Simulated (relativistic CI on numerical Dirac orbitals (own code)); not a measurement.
**Rg52+: q coefficients and field-shift factors**

These numbers are calculated, not measured: Dirac-Coulomb-Breit CI, KLI orbitals optimised for each configuration, derivatives by finite differences, unscaled Slater integrals, QED left out (own radial code, finite nucleus).

CI space (outside the closed core [Ar] 3d10 4s2): 4p⁶4d¹⁰4f¹³, 4p⁶4d⁹4f¹⁴, 4p⁶4d¹⁰4f¹²5s, 4p⁶4d¹⁰4f¹¹5s², 4p⁶4d¹⁰4f¹²5p, 4p⁵4d¹⁰4f¹⁴, 4p⁶4d⁹4f¹³5s, 4p⁶4d¹⁰4f¹²5d. Levels of other configurations are missing.

With x = (α/α₀)² − 1 an excitation energy changes as ω = ω₀ + qx; K = 2q/ω₀ is the relative enhancement. Terms are leading LS components, so labels can repeat. The field-shift factor is F = δν/δ⟨r²⟩ for the transition from the lowest level.

Lowest level 4p⁶4d¹⁰4f¹³ ²F°7/2.

```tsv
Level	ω₀ (cm⁻¹)	q (cm⁻¹)	F (GHz/fm²)
4p⁶4d¹⁰4f¹³ ²F°5/2	290697	265700	102
4p⁶4d¹⁰4f¹²5s ⁴H13/2	3322189	-5.095e+06	33200
4p⁶4d¹⁰4f¹²5s ²H11/2	3341058	-5.081e+06	33100
4p⁶4d¹⁰4f¹²5s ⁴F9/2	3343487	-5.093e+06	33200
4p⁶4d¹⁰4f¹²5s ²F7/2	3355743	-5.084e+06	33100
4p⁶4d¹⁰4f¹²5s ²D5/2	3414953	-5.087e+06	33200
4p⁶4d¹⁰4f¹²5s ²D3/2	3419388	-5.081e+06	33100
4p⁶4d¹⁰4f¹²5s ²S1/2	3528188	-5.076e+06	33200
4p⁶4d¹⁰4f¹²5s ⁴H11/2	3612590	-4.824e+06	33200
4p⁶4d¹⁰4f¹²5s ⁴H9/2	3613965	-4.823e+06	33300
4p⁶4d¹⁰4f¹²5s ⁴F7/2	3632748	-4.825e+06	33300
4p⁶4d¹⁰4f¹²5s ²G9/2	3637390	-4.821e+06	33200
4p⁶4d¹⁰4f¹²5s ⁴F5/2	3645103	-4.819e+06	33200
```

At this charge energies of transitions that change n are usually good to better than 1 %, and those within a shell (Δn = 0) to a few per cent.

(1) Which transition from the lowest level has the largest |K|?

Results:

(1) 4p⁶4d¹⁰4f¹²5s ⁴H13/2 at 3322189 cm⁻¹, K = -3.07.
